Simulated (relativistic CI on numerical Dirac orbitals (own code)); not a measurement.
Radial parameters of Lr44+

These numbers are calculated, not measured: Dirac-Coulomb-Breit CI, orbitals from a KLI potential per configuration, a model potential for QED, unscaled Slater integrals (own radial code, finite nucleus).

Slater integrals F^k, G^k are unscaled and averaged over j, outside the closed core [Ar] 3d10; ζ comes from projecting the Hamiltonian with its Breit term on Σ l·s of the shell.

- 4s²4p⁶4d¹⁰4f¹³: ζ(4f) = 53505 cm⁻¹; <r>(4f) = 0.2743, <r^2>(4f) = 0.08607 (bohr units).
- 4s²4p⁶4d⁹4f¹⁴: ζ(4d) = 266160 cm⁻¹; <r>(4d) = 0.2909, <r^2>(4d) = 0.09703 (bohr units).
- 4s²4p⁶4d¹⁰4f¹²5s: F^2(4f,4f) = 385960, F^4(4f,4f) = 252030, F^6(4f,4f) = 184460, ζ(4f) = 54258, G^3(4f,5s) = 55084 cm⁻¹; <r>(4f) = 0.2729, <r^2>(4f) = 0.08514, <r>(5s) = 0.4818, <r^2>(5s) = 0.2593 (bohr units).

Averages of the first 10 configurations, taken without configuration mixing, which lowers the lowest level and can move excited configurations by several eV; other configurations of the list can lie among them:

```
     Configuration  Parity  States  Average energy above the lowest level (eV)
    4s²4p⁶4d¹⁰4f¹³     odd      14                                        10.1
     4s²4p⁶4d⁹4f¹⁴    even      10                                       482.0
  4s²4p⁶4d¹⁰4f¹²5s    even     182                                       342.3
 4s²4p⁶4d¹⁰4f¹¹5s²     odd     364                                       690.0
  4s²4p⁶4d¹⁰4f¹²5p     odd     546                                       546.4
    4s²4p⁵4d¹⁰4f¹⁴     odd       6                                      1012.3
4s²4p⁶4d¹⁰4f¹¹5s5p    even    4368                                       890.0
  4s²4p⁶4d¹⁰4f¹²5d    even     910                                       762.5
   4s²4p⁶4d⁹4f¹³5s     odd     280                                       810.7
 4s²4p⁶4d¹⁰4f¹¹5p²     odd    5460                                      1098.9
```

Timing: the run behind this needed 1.5 s on one thread (processor not recorded).
